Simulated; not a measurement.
# Which is lower?

The two ends of one reaction step of CH$_{6}$F$_{2}$OSi, singlet (PBE0-D4/def2-TZVP).

A:

Si1  (-0.669, 1.072, -1.482)
H2  (0.139, 2.057, -0.749)
F3  (0.256, -0.011, -2.196)
F4  (-1.683, 0.326, -0.513)
H5  (-1.487, 1.678, -2.554)
H6  (1.335, -0.868, -0.146)
O7  (1.025, -0.218, 0.489)
C8  (0.400, -0.890, 1.563)
H9  (-0.468, -1.471, 1.236)
H10  (1.098, -1.549, 2.092)
H11  (0.055, -0.126, 2.260)
(Å)

B:

```
11
angstrom
Si -1.3854 0.4058 -0.7630
H 3.1197 1.2824 -0.3489
F -1.9437 -0.8782 -1.5063
F -2.4885 0.7855 0.3102
H -1.2066 1.5032 -1.7140
H 2.3907 1.1232 -0.3896
O 0.0240 0.0940 -0.0557
C 0.3069 -0.8887 0.9240
H 0.0903 -1.8912 0.5458
H 1.3679 -0.8233 1.1651
H -0.2750 -0.7128 1.8323
```

Computed with an electronic-structure code (basis: def2-TZVPP); correlated methods freeze the cores. B3LYP uses VWN-RPA correlation.

Question: Which structure is lower at CCSD(T), and by how much? (An estimate is asked for; the value comes from the calculation.)

Answer: Computed: B, by 90.7 kJ/mol (electronic energy, against the other). By their contacts, A is a complex of SiH₂F₂ ([F][SiH2][F]) + CH₄O ([CH3][OH]) and B is a complex of CH₄F₂OSi ([CH3][O][SiH]([F])[F]) + H₂.

All methods give the same order:

| method | E(B) − E(A) (kJ/mol) |
| --- | --- |
| SPW92 | -82.1 |
| PBE-D4 | -83.8 |
| BLYP-D4 | -91.1 |
| r2SCAN-D4 | -92.6 |
| B97M-V | -90.6 |
| PBE0-D4 | -84.9 |
| B3LYP-D4 | -91.0 |
| r2SCAN0-D4 | -92.0 |
| BHLYP-D4 | -91.8 |
| CAM-B3LYP-D4 | -90.9 |
| wB97X-V | -87.9 |
| wB97M-V | -89.2 |
| B2PLYP | -92.5 |
| PBE-QIDH | -90.3 |
| RPA on PBE | -87.1 |
| HF | -92.7 |
| MP2 | -96.5 |
| CCSD | -89.7 |
| CCSD(T) | -90.7 |

The T1 diagnostic stays at or below 0.012.

Labels in which every atom is bracketed show which atoms are joined, not bond orders.

For scale, one of the runs: CCSD(T)/def2-TZVPP, 250 basis functions, launched by `dft run in.yaml --threads 8 --pin off --events-out ev --progress --plain --max-ram 19148MiB`. The run took 29 s on 8 CPU threads of an Intel Xeon 6975P-C (shared host), with 6 GiB of host memory at its peak.
